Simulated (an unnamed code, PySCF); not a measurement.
Reaction R1 → P1 + P2, each structure at its B3LYP-D3(BJ)/def2-TZVP stationary point, reached from a drawn start (curvature not checked).
R1: Cl2MoO2 (SMILES [O]=[Mo](=[O])([Cl])[Cl]), charge 0, multiplicity 1.
P1, ClMoO2 (SMILES [O]=[Mo](=[O])[Cl]) (charge 0, multiplicity 2):
| atom | x (Å) | y (Å) | z (Å) |
|---|---|---|---|
| Mo | 0.0606 | 0.1052 | -0.2787 |
| O | 1.7072 | 0.1593 | 0.0825 |
| O | -0.7008 | 1.5645 | 0.0891 |
| Cl | -1.0671 | -1.8291 | 0.1072 |
P2: Cl atom, charge 0, multiplicity 2.

```csv
level,reaction energy (kcal/mol),cost
HF/def2-QZVPP,51.02,-
SVWN5/def2-TZVPP,121.81,×0.6
PBE/def2-TZVPP,105.25,×1
BLYP/def2-TZVPP,98.40,×0.9
B97M-V/def2-TZVPP,105.65,×3
M06-2X/def2-TZVPP,94.13,-
B2PLYP/def2-TZVPP,100.10,×3
MP2/def2-TZVPP,170.99,-
MP2/def2-QZVPP,171.51,-
SCS-MP2/def2-SVP,164.41,-
SCS-MP2/def2-TZVPP,166.41,-
SCS-MP2/def2-QZVPP,167.63,-
CCSD/def2-TZVPP,88.61,-
CCSD(T)/def2-QZVPP,101.39,×700*
```

P less R. No zero-point or thermal terms; singlets are restricted closed shells; open shells are unrestricted; no spin–orbit coupling. The spin states of the d-block species are the ones drawn and need not be the lowest.

Frozen-core correlation throughout.

Doubts at one or more of the structures used: a spin-contaminated determinant (HF/def2-QZVPP, MP2/def2-TZVPP, MP2/def2-QZVPP, SCS-MP2/def2-SVP, SCS-MP2/def2-TZVPP, SCS-MP2/def2-QZVPP, CCSD/def2-TZVPP, CCSD(T)/def2-QZVPP); T1 above 0.05 (CCSD/def2-TZVPP, CCSD(T)/def2-QZVPP).

The values were computed with the unnamed code with Gaussian orbitals; PySCF for M06-2X. Each number belongs to the level named beside it. Elements past Kr take the def2 small-core potentials, without spin–orbit coupling.

Costs are rough ratios of core time to PBE/def2-TZVPP (about 14 s over the structures, on one shared machine); a dash marks a level with no comparable run of its own. A star marks coupled-cluster runs past 200 virtual orbitals, where the program's memory plan changes under this machine's limit, so their costs aren't comparable with smaller runs.
